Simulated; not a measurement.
`[SiH3]C[SiH2]C=S` + `FC(F)N[SiH3]` → `F[SiH2]C[SiH3]` + `FC(C=S)N[SiH3]`  (redistribution)

Isolated molecules relaxed with PBE0-D4/def2-TZVP; ΔE leaves out vibrations. CCSD(T)/CBS adds triple-zeta CCSD(T) − MP2 to the extrapolated MP2 energy (def2 sets, frozen cores). Functionals use def2-TZVPP. Each species was taken in one conformer, which may not be the lowest.

| level | ΔE (kJ/mol) |
| --- | --- |
| PBE0 | -140.0 |
| HF/def2-TZVPP | -152.2 |

Problem. What does CCSD(T)/CBS give? (Best estimate.)

Solution. Computed: -150.3 kJ/mol. The listed levels differ from it by 10.3, -1.9 kJ/mol.

Largest T1 diagnostic among the species: 0.014.

The D4 term adds +4.8 kJ/mol with B3LYP and +2.6 kJ/mol with PBE0; it sums over pairs of atoms, weighted by their polarisabilities, and B3LYP, whose exchange is more repulsive, gets the larger term. From PBE to PBE0 (25 % exact exchange), in def2-TZVPP and without D4, ΔE moves by −3.2 kJ/mol.

B3LYP here is the variant with VWN-RPA as its local correlation; programs differ in this.

CCSD(T)/CBS has its own doubt, a few kJ/mol and more with outer-core shells, so smaller differences from it don't rank the levels.

Wall time of a run on species here: PBE0-D4/def2-TZVP vibrational analysis, 4.1 min. It ran on 4 threads (processor not recorded). Development build of the program.
